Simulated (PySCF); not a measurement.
## Electron correlation in Po (polonium, neutral)

[Xe] 4f14 5d10 6s2 6p3 6d1, high-spin 5D determinant (an excited configuration). All numbers are calculated (PySCF 2.14, scalar relativity through the core potential, in aug-cc-pVQZ-PP with ECP60MDF). Frozen: 5s2 5p6 5d10; 6 electrons correlated.

```
  level  correlation energy (mhartree)
   CCSD                         -75.97
    (T)                          -2.46
CCSD(T)                         -78.43
```

Diagnostics: T1 = 0.0076, D1 = 0.0202, largest double amplitude 0.031.

Spin-orbit coupling is strong in this species (close to jj coupling), so the high-spin LS determinant is a model state, not a physical level. The outer electron is Rydberg-like, and this basis confines it to a smaller radius and binds it less than a complete one would.

Cost of the coupled-cluster step: roughly 22 core-seconds, for 6 correlated electrons.

Iterations:

```
CC2 = 0
CCSD nocc = (np.int64(5), np.int64(1)), nmo = (83, 83)
frozen orbitals [[0, 1, 2, 3, 4, 5, 6, 7, 8], [0, 1, 2, 3, 4, 5, 6, 7, 8]]
max_cycle = 100
direct = 0
conv_tol = 1e-08
conv_tol_normt = 1e-06
diis_space = 8
diis_start_cycle = 0
Init t2, MP2 energy = -0.0656777996563469
Init E_corr(UCCSD) = -0.065677799656518
cycle = 1  E_corr(UCCSD) = -0.0738375795666786  dE = -0.00815977991  norm(t1,t2) = 0.0338523
cycle = 2  E_corr(UCCSD) = -0.0753884105636976  dE = -0.001550831  norm(t1,t2) = 0.0105379
cycle = 3  E_corr(UCCSD) = -0.0760118019460212  dE = -0.000623391382  norm(t1,t2) = 0.0043169
cycle = 4  E_corr(UCCSD) = -0.0759731474787535  dE = 3.86544673e-05  norm(t1,t2) = 0.000871183
cycle = 5  E_corr(UCCSD) = -0.075972022128924  dE = 1.12534983e-06  norm(t1,t2) = 0.000142989
cycle = 6  E_corr(UCCSD) = -0.0759722982390562  dE = -2.76110132e-07  norm(t1,t2) = 2.33437e-05
cycle = 7  E_corr(UCCSD) = -0.0759722771408514  dE = 2.10982048e-08  norm(t1,t2) = 5.49847e-06
cycle = 8  E_corr(UCCSD) = -0.0759722871393868  dE = -9.99853532e-09  norm(t1,t2) = 1.23225e-06
cycle = 9  E_corr(UCCSD) = -0.0759722816801554  dE = 5.4592314e-09  norm(t1,t2) = 3.04016e-07
UCCSD converged
E(UCCSD) = -236.5897289294578  E_corr = -0.07597228168015537
UCCSD(T) correction = -0.00246042565318796
```

Spin-orbit coupling is strong in this species, so the high-spin LS determinant is a model state.
